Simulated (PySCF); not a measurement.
**Structure revision by computed shifts**

A compound C6H12OSi gives the data below (simulated from a calculation) and was assigned the structure `C=C(C)[Si@@H]1C[C@@H]1OC`.

$^{13}$C{$^{1}$H} NMR (computed): δ 157.7 (C), 106.7 (CH2), 71.6 (CH), 60.6 (CH3), 28.7 (CH3), 25.3 (CH).

$^{1}$H NMR (500 MHz, computed): δ 4.72 (br s, 1H), 4.06 (br s, 1H), 3.90 (m, 1H), 3.42 (s, 3H), 3.25 (m, 1H), 2.68 (m, 1H), 2.12 (s, 3H), 1.24 (m, 1H).

One averaged value for each set of equivalent atoms, non-relativistic, in vacuum, one conformer. PBE0/pcSseg-1 with gauge-including orbitals; structure optimised with GFN2-xTB; PySCF 2.14.

Scale: $^{1}$H (31.72 ppm), $^{13}$C (186.93 ppm) against TMS (reference shieldings calculated alike).

**Question.** Compare with the shifts computed for the proposed structure, pairing carbons in order of shift.

**Answer.** Atoms are numbered as in `[CH2:1]=[C:2]([CH3:3])[Si@@H:4]1[CH2:5][C@@H:6]1[O:7][CH3:8]`; H(Xn) means a hydrogen on atom n.

```csv
atom,computed for proposal,given list,difference
C2,149.6,157.7,-8.1
C1,136.7,106.7,+30.0
C6,67.5,71.6,-4.1
C8,63.2,60.6,+2.6
C3,26.8,28.7,-1.9
C5,6.3,25.3,-19.0
```

The rms difference is 15.0 ppm and the largest +30.0 ppm at C1 (terminal =CH2 carbon). The carbon types in order of shift don't match either: C, CH2, CH, CH3, CH3, CH2 for the proposal against C, CH2, CH, CH3, CH3, CH in the data. The proposal doesn't fit.

**Question.** Which isomer fits?

**Answer.** `C=C(C)[C@@H]1[SiH2][C@H]1OC`.

- Carbon types of the structure: 1 × C, 2 × CH, 1 × CH2, 2 × CH3, leaving 2 H on heteroatoms.
- δC 157.7: fully substituted alkene carbon; as expected for a trigonal carbon in a double bond.
- δC 106.7: terminal =CH2 carbon; the olefinic region.
- δC 71.6, 25.3: three-membered-ring carbon.
- δC 60.6: methyl carbon bonded to O; pulled downfield by the heteroatom.

The data come from this structure; uniqueness wasn't tested.

Shifts are as computed. Against solution values, carbons near 30 ppm lie about +3 ppm off and those near 130 ppm about +5 ppm. Of 1211 compounds with measured shifts, 218 miss one by over three times the rms of a fit or turn the order of signals round; such compounds aren't used in these exercises. No couplings were computed; multiplicities are counted from neighbouring protons, with m where these are inequivalent, close in shift, in a saturated or five-membered ring or joined by F or P, and br s for small geminal =CH2 splittings.

Time and hardware: of two timed runs behind this (PBE0/pcSseg-1 NMR shielding; inputs of 20 atoms), the shorter took 1.8 min of wall time and the longer 2 min, on one thread of Intel Xeon at 2.5 GHz. The hosts were shared with other jobs, which can slow a run.
